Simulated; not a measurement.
V3+, configuration [Ne] 3s1 3p6 3d2 4d1 (not the ground configuration). Method: Dirac Kohn-Sham, B86b exchange with PBE correlation, spin-unpolarised, spherical densities, point nucleus; open shells are shared between the two j in proportion to 2j + 1; computed with a radial shooting solver on a logarithmic mesh with Libxc functionals.

Normalised radial functions P(r) = r R(r) (large component), r in bohr:

```
   r/bohr * 3p3/2, o 4p1/2, + 4d5/2 (the largest magnitude, 1.07, reaches the edge; | marks zero, & curves that meet)
 0.008437                             &
  0.01269                             &*
  0.01908                             &*
  0.02869                             +o*
  0.04315                             + o *
  0.06437                             +  o   *
   0.0968                             +   o      *
   0.1456                             |+   o        *
   0.2189                             |  + o       *
   0.3292                             o *  +
   0.4911              *        o     |      +
   0.7385  *                 o        |       +
    1.111     *                     o |   +
     1.67                  *     +    |           o
    2.511                +          * |                o
    3.777               +             *          o
    5.634                       +     * o
    8.473                            +&
```

3p3/2: eigenvalue -88.395 eV, 1 radial node at r = 0.348 bohr, <r> = 0.970 bohr, 90 % of the charge inside 1.48 bohr. 4p1/2 (empty): eigenvalue -25.960 eV, 2 radial nodes at r = 0.333, 1.17 bohr, <r> = 2.69 bohr, 90 % of the charge inside 3.91 bohr. 4d5/2: eigenvalue -17.078 eV, 1 radial node at r = 1.37 bohr, <r> = 3.44 bohr, 90 % of the charge inside 5.02 bohr.

The run behind this took 0.11 s (wall time) on one thread (processor not recorded).
